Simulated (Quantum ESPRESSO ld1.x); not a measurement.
Values are calculated unless marked as measured or tabulated.
The californium ion Cf29+, configuration [Xe] 4f14 5d1 (the NIST ground configuration).

Code: ld1.x of Quantum ESPRESSO 7.5. Model: scalar-relativistic Kohn-Sham, revPBE, spin-unpolarised, spherical densities, point nucleus.

Energy parts (hartree):
total: -32598.730
kinetic: 39673.168
electron-nucleus: -81617.262
Hartree: 9843.179
exchange-correlation: -497.815

Orbitals (lengths in bohr, moments of r in powers of bohr):
| orbital | occ. | eigenvalue (hartree) | <r^4> | <r> |
|---|---|---|---|---|
| 1s | 2 | -5022.28 | 1.378e-07 | 0.01236 |
| 2s | 2 | -986.916 | 0.00001826 | 0.05188 |
| 2p | 6 | -804.412 | 0.00001793 | 0.04935 |
| 3s | 2 | -276.100 | 0.0006408 | 0.1340 |
| 3p | 6 | -226.204 | 0.0008077 | 0.1399 |
| 3d | 10 | -187.556 | 0.0006278 | 0.1276 |
| 4s | 2 | -93.9314 | 0.01228 | 0.2871 |
| 4p | 6 | -77.5728 | 0.01749 | 0.3115 |
| 4d | 10 | -62.7693 | 0.02103 | 0.3206 |
| 4f | 14 | -47.7119 | 0.02045 | 0.3084 |
| 5s | 2 | -41.7539 | 0.1640 | 0.5586 |
| 5p | 6 | -35.9614 | 0.2398 | 0.6129 |
| 5d | 1 | -30.2231 | 0.3369 | 0.6625 |
| 6s | 0 | -23.6782 | 1.315 | 0.9483 |
| 6p | 0 | -21.0927 | 1.848 | 1.031 |

The highest occupied level is 5d at -822.41 eV. The density falls to 0.001 e/bohr^3 at r = 1.44 bohr. For comparison, the ionisation energy in NIST's Atomic Spectra Database is 847 eV (theoretical). In exact Kohn-Sham theory the highest level is minus the ionisation energy, but local and semilocal functionals leave it too shallow, through self-interaction and a potential that decays too fast; potentials with the right tail come closer. Summed over all electrons, <r^2> = 7.662 bohr^2, which gives a Langevin (diamagnetic) susceptibility term of -6.07 x 10^-6 cm^3/mol.

Run on one thread of a shared host, so times are rough (Intel(R) Xeon(R) Processor @ 2.60GHz): 0.79 s of CPU time, 0.82 s wall, 27 iterations on 2149 mesh points.

Beside tabulated values, note that spin-unpolarised runs miss the spin-polarisation part of the exchange energy of open shells, and scalar-relativistic runs lack spin-orbit coupling.
